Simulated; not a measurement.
Consider the ligand exchange at the Si–N bond: `O=CN[SiH2]O` + `O[SiH2]F` → `O[SiH2]O[SiH2]F` + `NC=O`.

Gas-phase electronic energies from the program, PBE0-D4/def2-TZVP geometries. CCSD(T)/CBS adds triple-zeta CCSD(T) − MP2 to the extrapolated MP2 energy (def2 sets, frozen cores). This one scheme is used for every species. DFT in def2-TZVPP. B3LYP here is the variant with VWN-RPA as its local correlation; programs differ in this. One conformer a species, not always the lowest.

| level | ΔE (kJ/mol) | difference from CCSD(T)/CBS |
| --- | --- | --- |
| PBE-D4 | -48.1 | 3.4 |
| r2SCAN-D4 | -53.2 | -1.7 |
| PBE0-D4 | -51.2 | 0.3 |
| B3LYP-D4 | -56.8 | -5.3 |
| ωB97X-V | -52.7 | -1.2 |
| ωB97M-V | -51.5 | 0.0 |
| B2PLYP | -56.8 | -5.3 |
| PBE | -49.8 | 1.7 |
| r2SCAN | -53.4 | -1.9 |
| PBE0 | -52.5 | -1.0 |
| B3LYP | -59.7 | -8.2 |
| HF/def2-TZVPP | -69.3 | -17.8 |
| MP2/def2-TZVPP | -50.9 | 0.6 |
| SCS-MP2/def2-TZVPP | -54.2 | -2.7 |
| CCSD/def2-TZVPP | -54.0 | -2.5 |
| CCSD(T)/def2-TZVPP | -50.8 | 0.7 |
| HF/def2-QZVPP | -71.1 | -19.6 |
| MP2/def2-QZVPP | -51.9 | -0.4 |
| SCS-MP2/def2-QZVPP | -55.2 | -3.7 |
| HF/CBS(def2) | -71.3 | -19.8 |
| MP2/CBS(def2) | -51.6 | -0.1 |
| CCSD/CBS(def2) | -54.7 | -3.2 |
| CCSD(T)/CBS | -51.5 | 0 |

Largest T1 diagnostic among the species: 0.016.

In def2-TZVPP, CCSD(T) changes the Hartree–Fock value by +18.5 kJ/mol (the triples alone add +3.2 kJ/mol) and MP2 changes it by +18.4 kJ/mol.

CCSD(T)/CBS has its own doubt, a few kJ/mol and more with outer-core shells, so smaller differences from it don't rank the levels.

Wall-clock times of runs on species here (6 to 10 atoms): PBE-D4/def2-TZVPP single point (4 runs), 0.35 to 3.4 s each; r2SCAN-D4/def2-TZVPP single point (4 runs), 0.55 to 7 s each; MP2/def2-QZVPP single point (3 runs), 7.5 to 28 s each; CCSD(T)/def2-TZVPP single point (4 runs), 1.8 s to 3 min each. They ran on 2 to 4 threads of various AMD EPYC and Arm Neoverse processors (where recorded). Some hosts were shared, and the program was a development build.
